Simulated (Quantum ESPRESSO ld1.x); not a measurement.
Results of a calculation; reference values are marked as such.
Bk LXI, 37 electrons, occupied as [Ar] 3d10 4s2 4p4 4d3 (not the ground configuration). Code: ld1.x of Quantum ESPRESSO 7.5. Model: scalar-relativistic Kohn-Sham, LDA (Slater exchange, Perdew-Zunger correlation), spin-polarised, spherical densities, point nucleus; open shells are filled with parallel spins first.

Normalised radial functions P(r) = r R(r), r in bohr:

r,4s up,4d down
0.0006577,0.3034,0.0000
0.0008295,0.3496,0.0001
0.001054,0.4024,0.0001
0.00133,0.4573,0.0002
0.001691,0.5165,0.0004
0.002149,0.5752,0.0007
0.00271,0.6267,0.0013
0.003445,0.6678,0.0024
0.00438,0.6862,0.0045
0.005524,0.6701,0.0082
0.007022,0.6028,0.0153
0.008856,0.4733,0.0275
0.01126,0.2602,0.0499
0.01431,-0.0342,0.0892
0.01805,-0.3750,0.1530
0.02294,-0.7275,0.2593
0.02917,-0.9768,0.4224
0.03678,-0.9910,0.6441
0.04676,-0.6554,0.9307
0.05897,0.0152,1.2151
0.07497,0.8637,1.4041
0.0953,1.4267,1.3125
0.1202,1.2334,0.8011
0.1528,0.1332,-0.1746
0.1927,-1.3107,-1.2805
0.2449,-2.2632,-2.0650
0.3114,-2.0991,-2.0605
0.3927,-1.2396,-1.4071
0.4992,-0.4393,-0.6206
0.6346,-0.0868,-0.1641
0.8003,-0.0092,-0.0249

4s up: eigenvalue -4682.4 eV, 3 radial nodes at r = 0.0140, 0.0587, 0.156 bohr, <r> = 0.269 bohr, 90 % of the charge inside 0.381 bohr. 4d down (empty): eigenvalue -3784.0 eV, 1 radial node at r = 0.147 bohr, <r> = 0.281 bohr, 90 % of the charge inside 0.409 bohr.

The calculation behind this took 0.76 s on one thread of Intel Xeon at 2.6 GHz. The host was shared with other jobs.
